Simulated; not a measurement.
Input (PBE/def2-TZVP):

Input:
```yaml
crystal:
  periodic: [false, false, false]
  atoms:
    - {symbol: Si, position_ang: [0.01529876, 0.01273124, 0.57681924]}
    - {symbol: F, position_ang: [1.02401244, -0.69021782, -0.46109671]}
    - {symbol: F, position_ang: [-1.04781051, 0.67041367, -0.43617766]}
basis:
  gaussian:
    orbitals: def2-TZVP
hamiltonian:
  xc: {name: PBE}
relax: {f_tol: 0.003, max_steps: 100}
```

End of the output:

```
reference -13307.46690476 eV, -489.0403886248 hartree; 16, 16 occupied and 83, 83 virtual orbitals, 564 factors
relax step   3: F+E_penalty+E_count = -13307.46687976 eV  Δ(F+E_penalty+E_count) = -2.670e-3 eV  max|allowed force component| = 2.451e-2 eV/Å  Δτ_max = 0.0092 Å  (27 SCF iters, accepted)
these checks for a lower state are left out or cut short: starts, cluster_reference, orbital_swaps, neighbouring_geometries, increment
integrals: 0.02 GiB planned
564 factors; their error is unknown
mean field: 0.19 GiB planned
mean field evaluation 32: about -13307.4718 eV, gradient 1.3e-1 eV
mean field -13307.46689207 eV, -489.0403881584 hartree, gradient 7.4e-6 eV, S^2 0.000000; 0 other end points of the search recorded, 0 dependent functions left out
the calculation of the forces begins
reference -13307.46691707 eV, -489.0403890771 hartree; 16, 16 occupied and 83, 83 virtual orbitals, 564 factors
relax step   4: F+E_penalty+E_count = -13307.46689207 eV  Δ(F+E_penalty+E_count) = -1.231e-5 eV  max|allowed force component| = 5.220e-3 eV/Å  Δτ_max = 0.0012 Å  (21 SCF iters, accepted)
these checks for a lower state are left out or cut short: starts, cluster_reference, orbital_swaps, neighbouring_geometries, increment
integrals: 0.02 GiB planned
564 factors; their error is unknown
mean field: 0.19 GiB planned
mean field -13307.46689353 eV, -489.0403882121 hartree, gradient 2.3e-5 eV, S^2 0.000000; 0 other end points of the search recorded, 0 dependent functions left out
the calculation of the forces begins
reference -13307.46691853 eV, -489.0403891308 hartree; 16, 16 occupied and 83, 83 virtual orbitals, 564 factors
relax step   5: F+E_penalty+E_count = -13307.46689353 eV  Δ(F+E_penalty+E_count) = -1.461e-6 eV  max|allowed force component| = 1.527e-4 eV/Å  Δτ_max = 0.0003 Å  (18 SCF iters, accepted)
integrals: 0.02 GiB planned
564 factors; their error is unknown
mean field: 0.19 GiB planned
mean field -13307.46689353 eV, -489.0403882121 hartree, gradient 2.3e-5 eV, S^2 0.000000; 1 other end points of the search recorded, 0 dependent functions left out
the calculation of the forces begins
reference -13307.46691853 eV, -489.0403891308 hartree; 16, 16 occupied and 83, 83 virtual orbitals, 564 factors
Total energy: -13307.46691853 eV, -489.0403891308 hartree
Atom 0 at     0.015398     0.012814     0.580559 Å, force    -0.000001    -0.000001    -0.000039 eV/Å
Atom 1 at     1.036041    -0.698191    -0.463112 Å, force     0.000153    -0.000100     0.000017 eV/Å
Atom 2 at    -1.059938     0.678304    -0.437902 Å, force    -0.000152     0.000100     0.000021 eV/Å
Dipole moment:     0.006109     0.005084     0.230344 e Å
```
